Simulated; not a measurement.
The numbers below are computed, except where a source is named.
Successive ionisation energies (eV) of one element, from differences of total energies of ions in their ground configurations, starting at charge 0: 4.035, 22.046, 31.755, 42.021, 52.759, 63.905, 75.421, 109.46, 123.56, 182.15, 204.11, 226.62, 249.64, 273.15, 297.14, 321.58, 346.45, 371.73, 397.41, 525.36, 554.48, 583.88. Level of theory: scalar-relativistic Kohn-Sham, PBE, spin-unpolarised, spherical densities, point nucleus (a radial shooting solver on a logarithmic mesh with Libxc functionals). Which element is it?

Answer. Francium (Z = 87). The first species listed is Fr in [Rn] 7s1, the last Fr21+ in [Kr] 4d10 4f14 5s2 5p4.

Cost: 23 timed runs behind this took 0.15 to 0.2 s of wall time each (median 0.17 s), on one thread (processor not recorded).
